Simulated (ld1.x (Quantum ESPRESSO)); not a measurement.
## titanium: PAW pseudisation with PBE, scalar-relativistic reference atom.

- Element: titanium
- Generator: ld1.x (Quantum ESPRESSO) 7.5
- Type: PAW
- Functional: PBE
- Relativity: scalar-relativistic
- Frozen core: [Ar]
- Valence charge: 4
- Reference configuration: 3d3 4s1 4p0
- Partial waves: 4s (bound): rcut 2.75, rcutus 3.55 bohr; 4s channel at 4.75 Ry: rcut 2.75, rcutus 3.55 bohr; 4p (bound, empty): rcut 3.85, rcutus 4.65 bohr; 4p channel at 0.8 Ry: rcut 3.85, rcutus 4.65 bohr; 3d (bound): rcut 2.40, rcutus 2.70 bohr; 3d channel at 1.35 Ry: rcut 2.40, rcutus 2.70 bohr
- Local potential: all-electron potential smoothed inside 2.40 bohr (lloc = -1)
- Core correction: Bessel-smoothed model core, default radius (core density twice the valence density)
- Augmentation charge: BG, radius 2.35 bohr

All-electron outer shells of the reference configuration (PBE, scalar-relativistic, ld1.x):

| shell | level (eV) | outermost node (bohr) | outermost maximum (bohr) |
| --- | --- | --- | --- |
| 3s | -59.32 | 0.40 | 0.87 |
| 3p | -35.70 | 0.37 | 0.90 |
| 4s | -3.73 | 1.26 | 3.07 |
| 3d | -1.92 | – | 1.02 |
| 4p | -1.12 | 1.42 | 4.20 |

Q: Estimate the cutoffs (Ry, on a coarse ladder) from which the occupation-weighted sum of valence levels, in a spherical-Bessel basis at the reference potential, stays within 10 and 1 mRy of its value at 400 Ry.

A: 12 Ry and 15 Ry.

Q: Does the potential have ghost states?

A: No extra level below or beside the all-electron valence levels (s, p, d, f tested).

Q: Is the overlap operator S = 1 + Σ q|β⟩⟨β| positive definite (Bessel basis up to 400 Ry)?

A: Barely: its lowest eigenvalue is 0.014 (s channel).

Q: Which valence shell sets the plane-wave cutoff?

A: 3d: its level needs 15 Ry to come within 1 mRy, against 6 Ry for 4s.

Test run stopped at test 2 of 7 (negative rho), 1 before it not solved. Not counted: 3d2 4s2 4p0 (solver errors, printed error -53.0 eV).

Cost: the run behind this took 1.5 s (wall time) on one thread (processor not recorded).
